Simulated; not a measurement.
No75+, 27 electrons, occupied as [Ar] 3d9.

Method: scalar-relativistic Kohn-Sham, LDA (Slater exchange, VWN5 correlation), spin-polarised, spherical densities, finite nucleus; open shells are filled with parallel spins first (spin-orbit coupling, left out, can overturn this in heavy ions); Fermi nuclear charge, rms radius 5.9 fm (estimated from 0.836 A^(1/3) + 0.57 fm); computed with a radial shooting solver on a logarithmic mesh with Libxc functionals.

Energy parts (eV):
part                       energy
total                  -837228.51
kinetic                1065369.85
electron-nucleus      -2000706.78
Hartree                 107312.09
exchange-correlation     -9203.68

Orbitals (lengths in bohr, moments of r in powers of bohr; r(90%) holds 90 % of the orbital's charge):
orbital  occ.  eigenvalue (eV)  <1/r>      <r^2>  r(90%)      <r>
1s up       1        -155379.8  149.7  0.0001929  0.0218  0.01162
1s down     1        -155379.6  149.7  0.0001929  0.0218  0.01162
2s up       1        -34620.39  35.47   0.002825  0.0763  0.04860
2s down     1        -34614.71  35.47   0.002824  0.0763  0.04859
2p up       3        -28683.02  27.71   0.002684  0.0766  0.04674
2p down     3        -28677.79  27.71   0.002683  0.0766  0.04673
3s up       1        -12690.08  13.24    0.01744   0.181   0.1234
3s down     1        -12682.72  13.23    0.01744   0.181   0.1234
3p up       3        -11045.48  11.11    0.01921   0.192   0.1287
3p down     3        -11038.54  11.11    0.01922   0.192   0.1288
3d up       5        -9920.925  10.17    0.01582   0.179   0.1168
3d down     4        -9912.522  10.16    0.01583   0.179   0.1169

The highest occupied level is 3d down at -9912.5 eV. The electron density at the nucleus is 1.613e+07 e/bohr^3 (large components only). For comparison, the ionisation energy in NIST's Atomic Spectra Database is 9860 eV (theoretical). In exact Kohn-Sham theory the highest level is minus the ionisation energy, but local and semilocal functionals leave it too shallow, through self-interaction and a potential that decays too fast; potentials with the right tail come closer. Spin moment in Bohr magnetons: 1. The density falls to 0.001 e/bohr^3 at r = 0.45 bohr.

Cost: the run behind this took 0.13 s (wall time) on one thread (processor not recorded).
